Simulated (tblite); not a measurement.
Species: C5H7FGeO.
Atom-mapped SMILES: `[CH2:1]=[C:2]([CH3:3])[Ge@H:4]1[O:5][CH:6]=[C:7]1[F:8]` (hydrogens: H9, H10 on C1; H11, H12, H13 on C3; H14 on Ge4; H15 on C6)

Computed with GFN2-xTB (tblite), gas phase: L-BFGS steps from a force-field or distance-geometry start until the largest atomic force falls under 0.01 eV/Å.

Step 30: E = -677.8147 eV
```
atom  x, y, z in Å  |  force x, y, z in eV/Å
C1     -1.7194   -1.0442    1.0367   -0.018  -0.017  -0.081
C2     -1.1054   -0.3699    0.0749    0.028   0.055  -0.015
C3     -1.7336    0.7747   -0.6611   -0.079   0.018  -0.043
Ge4     0.7819   -0.7934   -0.4023    0.081   0.126   0.054
O5      1.6036    0.7442   -1.2082    0.005  -0.013   0.029
C6      2.4869    0.8575   -0.1788   -0.011  -0.026   0.036
C7      2.2611   -0.1080    0.7112    0.011   0.019   0.007
F8      2.8537   -0.3340    1.8996    0.054  -0.028  -0.082
H9     -2.7337   -0.8057    1.3227    0.020  -0.015   0.036
H10    -1.2492   -1.8654    1.5544   -0.027   0.050  -0.007
H11    -2.6340    0.4445   -1.1728   -0.069  -0.058  -0.058
H12    -2.0252    1.5692    0.0235    0.056  -0.006   0.060
H13    -1.0476    1.1849   -1.3988    0.023  -0.003   0.027
H14     1.0464   -1.9077   -1.4151    0.012  -0.039   0.038
H15     3.2102    1.6613   -0.2078   -0.085  -0.064   0.000
```

Step 31: E = -677.8172 eV
```
atom  x, y, z in Å  |  force x, y, z in eV/Å
C1     -1.7268   -1.0461    1.0364   -0.016  -0.015  -0.067
C2     -1.1092   -0.3723    0.0770   -0.002   0.065  -0.014
C3     -1.7353    0.7707   -0.6623   -0.081   0.044  -0.051
Ge4     0.7794   -0.7827   -0.3977    0.126   0.030   0.017
O5      1.6004    0.7548   -1.2057    0.008  -0.030   0.075
C6      2.4909    0.8593   -0.1807   -0.001  -0.006   0.042
C7      2.2701   -0.1100    0.7065   -0.008   0.036   0.013
F8      2.8704   -0.3421    1.8903    0.047  -0.020  -0.099
H9     -2.7427   -0.8092    1.3171    0.007  -0.007   0.027
H10    -1.2597   -1.8631    1.5623   -0.006   0.034  -0.013
H11    -2.6353    0.4469   -1.1788   -0.062  -0.077  -0.043
H12    -2.0253    1.5657    0.0221    0.045   0.007   0.063
H13    -1.0449    1.1794   -1.3964    0.024   0.007   0.012
H14     1.0491   -1.9063   -1.4047   -0.005  -0.001   0.053
H15     3.2145    1.6629   -0.2072   -0.077  -0.068  -0.015
```

Task: Estimate the geometry and energy of step 32. (The exact step hangs on the optimiser's Hessian estimate; all steps are aligned on step 31, rigid shifts and turns removed.)

Result: E = -677.8194 eV, largest force 0.131 eV/Å
```
atom  x, y, z in Å  |  force x, y, z in eV/Å
C1     -1.7347   -1.0481    1.0349   -0.010  -0.002  -0.046
C2     -1.1125   -0.3733    0.0792   -0.028   0.058  -0.014
C3     -1.7380    0.7676   -0.6643   -0.057   0.051  -0.042
Ge4     0.7792   -0.7721   -0.3923    0.108  -0.073  -0.015
O5      1.5968    0.7636   -1.2016    0.006  -0.031   0.092
C6      2.4947    0.8606   -0.1818    0.000   0.014   0.031
C7      2.2785   -0.1110    0.7031   -0.022   0.035   0.027
F8      2.8885   -0.3494    1.8801    0.053  -0.019  -0.082
H9     -2.7518   -0.8125    1.3122    0.001  -0.001   0.008
H10    -1.2706   -1.8606    1.5695    0.016   0.019  -0.022
H11    -2.6372    0.4467   -1.1853   -0.039  -0.072  -0.018
H12    -2.0245    1.5626    0.0216    0.024   0.012   0.045
H13    -1.0415    1.1741   -1.3939    0.007   0.016  -0.003
H14     1.0511   -1.9032   -1.3956   -0.016   0.031   0.067
H15     3.2177    1.6630   -0.2078   -0.041  -0.038  -0.027
```

The energy changes by -0.0022 eV. The first-order estimate −F·Δx gives -0.0031 eV and the mean of the old and new forces, exact on a quadratic surface, -0.0023 eV. The step makes an angle of 74° with the force vector and moves no atom by more than 0.022 Å.

The cost below is that of the whole relaxation. The run took 2.1 s on one thread of an Arm Neoverse N1, no GPU (shared host).
